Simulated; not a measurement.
Ideal-gas functions of AlBH5NO, SMILES `OB[NH][AlH2]` at 600 K and 1 bar, from a frequency run at PBE0-D4/def2-TZVP.

Molar mass 72.84 g/mol, point group Cs (symmetry number 1), electronic degeneracy 1, moments of inertia 34.868, 144.237, 179.105 u Å². Harmonic wavenumbers (cm⁻¹, unscaled): 154, 167, 229, 466, 582, 588, 644, 684, 715, 794, 926, 1015, 1044, 1158, 1302, 1408, 1921, 1958, 2606, 3605, 3824.

Use S(trans) = R[1.5 ln M + 2.5 ln T − 1.1517]; rotational temperatures θ = 24.2544 K / I; S(rot) = R[ln(√π/σ · √(T³/θAθBθC)) + 1.5]; for each mode x = 1.438777 ν̃/T, S = R[x/(eˣ − 1) − ln(1 − e⁻ˣ)] and H = RT x/(eˣ − 1); 1 cm⁻¹ = 0.0119627 kJ/mol; R = 8.31446 J/(mol·K).

Q: By hand: the entropy, in J/(mol·K).

A: Translation 176.9. Rotation: θ = 0.6956, 0.1682, 0.1354 K, giving 114.2. Vibration, mode by mode: 16.64, 15.98, 13.40, 7.81, 6.19, 6.11, 5.48, 5.07, 4.78, 4.11, 3.20, 2.71, 2.56, 2.07, 1.57, 1.28, 0.47, 0.44, 0.12, 0.01, 0.01, in all 100.0. Electronic 0.0. Sum 391.1 J/(mol·K).

Q: By hand: H − E and G − E in kJ/mol, counted from the electronic energy.

A: Zero-point energy ½ × 25790 × 0.0119627 = 154.3; thermal vibration 33.2; translation, rotation and pV give 4 RT = 20.0. H − E = 207.5 kJ/mol, and G − E = 207.5 − 600 × 391.1/1000 = -27.2 kJ/mol.

Vibration gives 26 % of the entropy. The sum counts one conformer and one mirror image; others add a mixing term.

Wall-clock times of runs on this molecule (9 atoms): PBE0-D4/def2-TZVP relaxation, 24 s; PBE0-D4/def2-TZVP vibrational analysis, 1.8 min. They ran on 2 threads of Arm Neoverse V2. The hosts were shared with other jobs. The program was a development build.
